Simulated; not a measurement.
All-electron atom: He II in 1s0.5 2p0.5 (fractional occupations, a model configuration).

Calculated with a radial shooting solver on a logarithmic mesh with Libxc functionals: scalar-relativistic Kohn-Sham, PBE, spin-polarised, spherical densities, point nucleus; open shells are filled with parallel spins first.

Energy parts (eV):
total: -34.828
kinetic: 34.741
electron-nucleus: -68.618
Hartree: 8.444
exchange-correlation: -9.395

Orbitals (lengths in bohr, moments of r in powers of bohr; r(max) is where P^2 peaks):
orbital  occ.  eigenvalue (eV)  r(max)     <r>  <r^4>
1s up     0.5         -49.5616  0.4781  0.7241  1.264
2s up       0          -8.9800   2.746   3.229  248.3
2p up     0.5          -8.1816   2.282   2.859  187.6

The highest occupied level is 2p up at -8.182 eV. The configuration is held as typed, so some empty levels lie below it. Summed over all electrons, <r^2> = 5.299 bohr^2, which gives a Langevin (diamagnetic) susceptibility term of -4.2 x 10^-6 cm^3/mol. The density falls to 0.001 e/bohr^3 at r = 3.21 bohr.

Run time: the run behind this took 0.04 s of wall time on one thread (processor not recorded).
